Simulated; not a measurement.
C$_{2}$H$_{9}$SbSi (`C[SiH2][CH2][SbH2]`) at its PBE0-D4/def2-TZVP geometry, where that method's forces vanish. Total charge 0; spin multiplicity 1. Sb takes the def2 core potential.

```tsv
atom	x (Å)	y (Å)	z (Å)
C1	-1.835	-0.057	-0.450
Si2	-0.296	0.998	-0.304
C3	1.256	-0.033	-0.446
Sb4	1.277	-1.727	0.915
H5	-1.849	-0.598	-1.400
H6	-1.898	-0.790	0.358
H7	-2.732	0.564	-0.405
H8	-0.285	1.700	1.009
H9	-0.316	2.035	-1.377
H10	1.355	-0.442	-1.454
H11	2.136	0.578	-0.241
H12	2.770	-1.314	1.640
H13	0.419	-0.913	2.154
```

(1) For each bond, give half the difference of the two atoms' forces along it (eV/Å; positive pushes the atoms apart) under PBE-D4, r2SCAN-D4, B3LYP-D4, ωB97M-V in def2-TZVPP. (An estimate is asked.)

## Answers

(1) Computed: 
```
   bond  length (Å)  PBE-D4  r2SCAN-D4  B3LYP-D4  ωB97M-V
 C1–Si2       1.872    0.00       0.00      0.13     0.07
  C1–H5       1.093    0.11       0.00     -0.04    -0.04
  C1–H6       1.093    0.11      -0.01     -0.05    -0.04
  C1–H7       1.093    0.11      -0.01     -0.04    -0.04
 Si2–C3       1.868   -0.03      -0.02      0.05     0.08
 Si2–H8       1.489    0.07      -0.02     -0.11    -0.12
 Si2–H9       1.493    0.07      -0.02     -0.13    -0.14
 C3–Sb4       2.173    0.20       0.14      0.28    -0.07
 C3–H10       1.093    0.11      -0.01     -0.09    -0.05
 C3–H11       1.091    0.08      -0.03     -0.10    -0.04
Sb4–H12       1.710    0.23       0.02      0.06    -0.14
Sb4–H13       1.713    0.23       0.03      0.07    -0.14
```

B3LYP here is the variant with VWN-RPA as its local correlation; programs differ in this.

Wall-clock times of runs on this molecule (13 atoms): PBE-D4/def2-TZVPP single point, 2.2 s; PBE0-D4/def2-TZVPP single point, 2.8 s; B3LYP-D4/def2-TZVPP single point, 4.5 s; B97M-V/def2-TZVPP single point, 6.5 s; PBE0-D4/def2-TZVP relaxation, 96 s; PBE0-D4/def2-TZVP vibrational analysis, 2.6 min. They ran on 4 threads of Intel Xeon Platinum 8488C. The hosts were shared, so the times are rough. The program was a development build.
